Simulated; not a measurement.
The nobelium ion No2+, 100 electrons, occupied as [Rn] 5f14.

All-electron calculation, scalar-relativistic Kohn-Sham, exchange-only r2SCAN, spin-polarised, spherical densities, finite nucleus; meta-GGA in the generalised Kohn-Sham scheme; Fermi nuclear charge, rms radius 5.9 fm (estimated from 0.836 A^(1/3) + 0.57 fm). Program: a radial shooting solver on a logarithmic mesh with Libxc functionals.

Energy parts (hartree):
part                   energy
total             -36538.7997
kinetic            45165.1336
electron-nucleus  -94493.2756
Hartree            13354.0090
exchange            -564.6667

Orbitals (lengths in bohr, moments of r in powers of bohr):
orbital,occ.,eigenvalue (hartree),<r>,<r^4>,<1/r>
1s,2,-5516.477,0.01161,1.106e-07,149.8
2s,2,-1076.688,0.04868,0.00001432,35.42
2p,6,-857.0565,0.04691,0.00001475,27.63
3s,2,-281.3999,0.1260,0.0005031,12.90
3p,6,-221.6563,0.1328,0.0006590,10.76
3d,10,-177.8102,0.1216,0.0005191,9.830
4s,2,-76.41988,0.2701,0.009653,5.650
4p,6,-56.94045,0.2955,0.01424,4.822
4d,10,-40.13520,0.3054,0.01749,4.341
4f,14,-23.38507,0.2946,0.01743,3.995
5s,2,-18.06457,0.5480,0.1569,2.608
5p,6,-11.83251,0.6226,0.2687,2.207
5d,10,-6.01067,0.7169,0.5132,1.861
5f,14,-0.71974,1.046,4.190,1.287
6s,2,-2.90380,1.213,3.932,1.099
6p,6,-1.48300,1.549,11.16,0.8324

The highest occupied level is 5f at -19.585 eV. For comparison, the ionisation energy in NIST's Atomic Spectra Database is 25.8 eV (semi-empirical). In exact Kohn-Sham theory the highest level is minus the ionisation energy, but local and semilocal functionals leave it too shallow, through self-interaction and a potential that decays too fast; potentials with the right tail come closer. Summed over all electrons, <r^2> = 51.22 bohr^2, which gives a Langevin (diamagnetic) susceptibility term of -40.6 x 10^-6 cm^3/mol. The electron density at the nucleus is 1.636e+07 e/bohr^3 (large components only). The density falls to 0.001 e/bohr^3 at r = 3.42 bohr.

Beside tabulated values, note that scalar-relativistic runs lack spin-orbit coupling.

Time and hardware: the calculation behind this took 0.26 s of wall time on one thread (processor not recorded).
